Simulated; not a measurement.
Computed with an electronic-structure code on PBE0-D4/def2-TZVP structures; ΔE is electronic, products minus reactants. CCSD(T)/CBS adds triple-zeta CCSD(T) − MP2 to the extrapolated MP2 energy (def2 sets, frozen cores). DFT in def2-TZVPP. B3LYP here is the variant with VWN-RPA as its local correlation; programs differ in this. Each species was taken in one conformer, which may not be the lowest.

Reaction (cleavage of the Si–B bond): `CN([SiH3])B[SiH3]` + `OBS` → `OBS[SiH3]` + `BN(C)[SiH3]`

`CN([SiH3])B[SiH3]`:

Z-matrix (Å, degrees):
```
C
N 1 1.461
H 1 1.090 2 109.7
H 1 1.095 2 111.0 3 -120.0
H 1 1.095 2 111.0 3 120.0
Si 2 1.753 1 114.6 3 -179.4
B 2 1.397 1 121.4 3 0.6
H 6 1.487 2 109.2 1 -58.7
H 6 1.479 2 109.3 1 -179.7
H 6 1.487 2 109.2 1 59.3
Si 7 2.029 2 124.9 1 179.9
H 7 1.204 2 116.7 1 -0.1
H 11 1.493 7 112.6 2 -60.5
H 11 1.490 7 110.1 2 179.9
H 11 1.493 7 112.6 2 60.4
```

`OBS`:

```xyz
6

O     0.869    0.682   -1.006
B    -0.112   -0.008   -0.384
S    -0.089   -0.274    1.409
H     1.566    1.013   -0.432
H    -1.002   -0.440   -1.050
H    -1.232   -0.972    1.463
```

`OBS[SiH3]`:

```xyz
9

O    -0.689    1.075    1.462
B    -1.120    1.272    0.203
S    -0.565    0.404   -1.305
Si    0.825   -1.063   -0.610
H     0.006    0.414    1.552
H    -1.952    2.107    0.015
H     0.202   -2.408   -0.561
H     1.298   -0.721    0.764
H     1.995   -1.081   -1.519
```

`BN(C)[SiH3]`:

Z-matrix (Å, degrees):
```
C
N 1 1.458
H 1 1.090 2 109.8
H 1 1.095 2 111.1 3 120.0
H 1 1.095 2 111.1 3 -120.0
Si 2 1.751 1 115.8 3 -180.0
B 2 1.396 1 121.9 3 0.1
H 6 1.488 2 109.3 1 -58.8
H 6 1.488 2 109.3 1 58.7
H 6 1.479 2 109.3 1 180.0
H 7 1.197 2 119.3 1 180.0
H 7 1.200 2 119.3 1 -0.0
```

```csv
level,ΔE (kcal/mol),difference from CCSD(T)/CBS
PBE-D4,-15.1,2.0
r2SCAN-D4,-16.7,0.4
PBE0-D4,-15.9,1.2
B3LYP-D4,-16.7,0.4
ωB97X-V,-16.4,0.7
ωB97M-V,-17.2,-0.1
B2PLYP,-17.6,-0.5
PBE,-15.4,1.7
r2SCAN,-16.9,0.2
PBE0,-16.2,0.9
B3LYP,-17.1,0.0
HF/def2-TZVPP,-19.0,-1.9
MP2/def2-TZVPP,-18.5,-1.4
SCS-MP2/def2-TZVPP,-18.0,-0.9
CCSD/def2-TZVPP,-16.3,0.8
CCSD(T)/def2-TZVPP,-16.2,0.9
HF/def2-QZVPP,-19.2,-2.1
MP2/def2-QZVPP,-19.1,-2.0
SCS-MP2/def2-QZVPP,-18.6,-1.5
HF/CBS(def2),-19.2,-2.1
MP2/CBS(def2),-19.4,-2.3
CCSD/CBS(def2),-17.1,0.0
CCSD(T)/CBS,-17.1,0
```

Largest T1 diagnostic among the species: 0.014.

From PBE to PBE0 (25 % exact exchange), in def2-TZVPP and without D4, ΔE moves by −0.7 kcal/mol.

CCSD(T)/CBS has its own doubt, a few kJ/mol and more with outer-core shells, so smaller differences from it don't rank the levels.

Wall-clock times of runs on species here (6 to 15 atoms): PBE-D4/def2-TZVPP single point (4 runs), 0.85 to 4.5 s each on 2 to 4 threads; B3LYP-D4/def2-TZVPP single point (4 runs), 1.1 to 8 s each on 2 to 4 threads; wB97X-V/def2-TZVPP single point (4 runs), 2.2 to 14 s each on 2 to 4 threads; B97M-V/def2-TZVPP single point (3 runs), 2.1 to 18 s each on 2 threads; PBE0-D4/def2-TZVP relaxation (4 runs), 6 to 52 s each on 2 to 4 threads; CCSD(T)/def2-TZVPP single point (4 runs), 6 s to 11 min each on 2 to 4 threads. They ran on AMD EPYC 9R45 or Arm Neoverse V2 (where recorded). Some hosts were shared with other jobs. The program was a development build.
